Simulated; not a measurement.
Input (B3LYP/6-31+G*): The .json file is the Basis Set Exchange's 6-31+G*.

Input:
```yaml
crystal:
  periodic: [false, false, false]
  atoms:
    - {symbol: N, position_ang: [0.31261500, 1.25451100, -0.39641500]}
    - {symbol: H, position_ang: [0.18725900, 0.25330700, -0.16296100]}
    - {symbol: H, position_ang: [-0.50712000, 1.58855500, -0.90975800]}
    - {symbol: H, position_ang: [1.14800800, 1.37990100, -0.97317100]}
    - {symbol: F, position_ang: [-0.35123800, -1.28732500, 0.42712000]}
    - {symbol: H, position_ang: [-0.26783100, -2.21185700, 0.50966500]}
    - {symbol: H, position_ang: [0.41252300, 1.79444500, 0.46704500]}
basis:
  gaussian:
    orbitals: 6-31+G_.json
hamiltonian:
  xc: {name: B3LYP}
total_charge: 1
output: {forces: true}
```

Output:

```
Functional definition: B3LYP
integrals: 0.01 GiB planned
484 factors; integrals over basis functions are off by at most 4.3e-4 eV
mean field: 0.10 GiB planned
mean field evaluation 1: about -4267.5766 eV, gradient 9.4e1 eV
mean field evaluation 2: about -4250.9024 eV, gradient 1.4e2 eV
mean field evaluation 4: about -4281.8676 eV, gradient 6.3e0 eV
mean field evaluation 8: about -4281.9304 eV, gradient 1.4e-2 eV
mean field -4281.93042010 eV, -157.3580405421 hartree, gradient 4.0e-5 eV, S^2 0.000000; 0 other end points of the search recorded, 0 dependent functions left out
the calculation of the forces begins
reference -4281.93061647 eV, -157.3580477586 hartree; 10, 10 occupied and 38, 38 virtual orbitals, 484 factors
Total energy: -4281.93061647 eV, -157.3580477586 hartree
Atom 0 at     0.312615     1.254511    -0.396415 Å, force     0.008586    -0.048682     0.001545 eV/Å
Atom 1 at     0.187259     0.253307    -0.162961 Å, force    -0.009269    -0.069743     0.016621 eV/Å
Atom 2 at    -0.507120     1.588555    -0.909758 Å, force    -0.152048     0.068216    -0.093608 eV/Å
Atom 3 at     1.148008     1.379901    -0.973171 Å, force     0.157361     0.029134    -0.109467 eV/Å
Atom 4 at    -0.351238    -1.287325     0.427120 Å, force    -0.083995     0.664077    -0.043202 eV/Å
Atom 5 at    -0.267831    -2.211857     0.509665 Å, force     0.063149    -0.748889     0.069810 eV/Å
Atom 6 at     0.412523     1.794445     0.467045 Å, force     0.016217     0.105887     0.158302 eV/Å
Dipole moment:     0.313115     0.665959    -0.308736 e Å
```

The dipole moment of an ion depends on the origin.

The geometry given is a B3LYP-D3(BJ)/def2-TZVP minimum.
